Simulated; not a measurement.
Reactions of GeH6O2Si, SMILES `O[SiH2][GeH2][OH]`.

Computed with an electronic-structure code on PBE0-D4/def2-TZVP structures; ΔE is electronic, products minus reactants. CCSD(T)/CBS adds triple-zeta CCSD(T) − MP2 to the extrapolated MP2 energy (def2 sets, frozen cores). This one scheme is used for every species. Functionals use def2-TZVPP. B3LYP here is the variant with VWN-RPA as its local correlation; programs differ in this. def2 core potentials past Kr. For Ge, In outer-core shells are correlated without core-valence functions, which leaves a few kJ/mol of doubt a bond. Scalar relativity is left out up to krypton. One conformer a species, not always the lowest.

| reaction | CCSD(T)/CBS(def2) (kcal/mol) |
| --- | --- |
| `O[SiH2][GeH2][OH]` + `B[SiH2]C(=N)O` → `N=[C](O)[GeH2][OH]` + `B[SiH2][SiH2]O` | -1.3 |
| `O[SiH2][GeH2][OH]` + `CC#CC(F)F` → `CC#[C][GeH2][OH]` + `O[SiH2]C(F)F` | ? |
| `O[SiH2][GeH2][OH]` + `COBS` → `O[SiH2][GeH3]` + `COB(O)S` | ? |
| `O[SiH2][GeH2][OH]` + CH₃OH → `C[O][GeH2][OH]` + `O[SiH3]` | -8.4 |
| `O[SiH2][GeH2][OH]` + `CSB(O)F` → `[OH][GeH2][SiH](O)F` + `CSBO` | -3.5 |
| `O[SiH2][GeH2][OH]` + `CB(N)S` → `[OH][GeH2][SiH2]S` + `CB(N)O` | -8.1 |
| `O[SiH2][GeH2][OH]` + `C[CH2][In]([OH])[Cl]` → `[OH][GeH2][SiH](O)O` + `C[CH2][InH][Cl]` | -20.2 |
| `O[SiH2][GeH2][OH]` + `C=CC[Si](F)(F)F` → `C=C[SiH](O)[GeH2][OH]` + `C[Si](F)(F)F` | -13.8 |
| `O[SiH2][GeH2][OH]` + `B[NH][GeH3]` → `O[SiH2][NH][GeH3]` + `[BH2][GeH2][OH]` | 19.5 |
| `O[SiH2][GeH2][OH]` + `CCNc1ccccc1` → `C[SiH](O)[GeH2][OH]` + `CNc1ccccc1` | ? |

Q: Fill in the missing values. (Estimate.)

A: Computed: `O[SiH2][GeH2][OH]` + `CC#CC(F)F` → `CC#[C][GeH2][OH]` + `O[SiH2]C(F)F`: -6.3 kcal/mol; `O[SiH2][GeH2][OH]` + `COBS` → `O[SiH2][GeH3]` + `COB(O)S`: -25.3 kcal/mol; `O[SiH2][GeH2][OH]` + `CCNc1ccccc1` → `C[SiH](O)[GeH2][OH]` + `CNc1ccccc1`: -9.8 kcal/mol.

Largest T1 diagnostic: 0.014, for `B[SiH2]C(=N)O`.

Wall-clock times of runs on species here (6 to 20 atoms): PBE0-D4/def2-TZVPP single point (31 runs), 0.75 to 9 s each on 2 to 4 threads, plus one NVIDIA H100 GPU for 4 of the runs; PBE0-D4/def2-TZVP vibrational analysis (19 runs), 22 s to 3.8 min each on 2 to 4 threads. They ran on various AMD EPYC, Arm Neoverse and Intel Xeon processors (where recorded). Some hosts and some GPUs were shared, so the times are rough. The program was a development build.
